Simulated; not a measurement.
Relaxations of different proposals for one formula. [Si(OH)4]+. Multiplicity 2 throughout.

Atoms are numbered as in this geometry, which each start damages in one way:

```xyz
9

O      0.7073     1.1927    -0.8467
Si     0.0000     0.0000     0.0000
O     -1.0380     0.7117     1.0274
O     -0.6744    -1.0036    -1.0852
O      1.0051    -0.9008     0.9044
H      0.9875     1.9751    -0.3813
H     -1.4025     0.1914     1.7372
H     -1.1433    -0.6254    -1.8230
H      1.5583    -1.5411     0.4670
```
Charge +1, spin multiplicity 2.

Calculation: PBE0/def2-TZVP, unrestricted.

|  | start | first stationary point | final structure | point group | ΔE (kcal/mol) |
|---|---|---|---|---|---|
| A | bond Si2-O4 stretched by 0.5 A | minimum | same bonds | C2 | 0.0 |
| B | all coordinates scaled by 1.25 | minimum | same bonds | C2 | 0.0 |
| C | positions of O1 and Si2 exchanged | minimum | lost O–H, Si–O; formed O–O, Si–H (bonds: 3 H–O, 1 H–Si, 1 O–O, 3 O–Si) | Cs | 79.3 |
| D | all coordinates scaled by 0.88 | minimum | same bonds | C2 | 0.0 |
| E | positions of Si2 and O3 exchanged | minimum | lost O–Si, O–H; formed O–O, Si–H (bonds: 3 H–O, 1 H–Si, 1 O–O, 3 O–Si) | Cs | 79.3 |

ΔE is the electronic energy of the final structure above the lowest one found. Bonds are judged by distance (1.2 times the sum of covalent radii, 1.32 for bridging hydrogen, 1.5 where pieces are held stiffly; atoms across a flat four-ring of two O, N, S or halogen bridges, and doubly bridged s-block atoms, are not joined). These are local relaxations, not a global search.
